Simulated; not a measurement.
Task: Excited configurations of At XXVIII: one electron is placed in a higher orbital outside [Kr] 4d10 4f11. The ground configuration is [Kr] 4d10 4f12. Calculated with a radial shooting solver on a logarithmic mesh with Libxc functionals: Dirac Kohn-Sham, BLYP, spin-unpolarised, spherical densities, point nucleus; open shells are shared between the two j in proportion to 2j + 1. Excitation = E - E(ground); binding = E(ion) - E, where the ion is the core of charge +28; n* = 28/sqrt(2 binding) in atomic units. These energies are relativistic, and a one-electron ion of charge +28 with no core already has n* below n in this formula (Dirac formula, point nucleus, mean over j: 5f 4.997, 6p 5.989, 6f 5.997, 7p 6.988, 7f 6.996). The quantum defect is therefore taken as that value minus n*, so that it holds no relativistic shift of the bare ion. Eigenvalue and <r> are those of j = l + 1/2.

outer orbital  excitation (eV)  binding (eV)     n*  quantum defect  eigenvalue (eV)  <r> (bohr)
5f                      409.81        541.40  4.439           0.558          -526.87      0.8502
6f                      591.68        359.54  5.447           0.550          -351.83       1.387
7p                      630.96        320.26  5.771           1.217          -310.34       1.801
7f                      694.89        256.32  6.451           0.545          -250.95       2.032

Estimate the row for 6p.

Result: excitation (eV) 480.86; binding (eV) 470.36; n* 4.762; quantum defect 1.226; eigenvalue (eV) -454.44; <r> (bohr) 1.218. The Delta-SCF ionisation energy is 951.22 eV (NIST Atomic Spectra Database: 920 eV, theoretical). Self-interaction in the functional shifts the binding energies and quantum defects, so they are the method's values and not measured ones. Spin polarisation and multiplet splitting are left out, so open shells lie too high by an amount that depends on their filling. Sharing an open shell by 2j + 1 raises it above the true ground level by a part of the spin-orbit splitting, which enters the differences from NIST.

Beside tabulated values, note that spin-unpolarised runs miss the spin-polarisation part of the exchange energy of open shells.

Run times: 7 timed runs behind this took 0.13 to 0.18 s of wall time each (median 0.16 s), on one thread (processor not recorded).
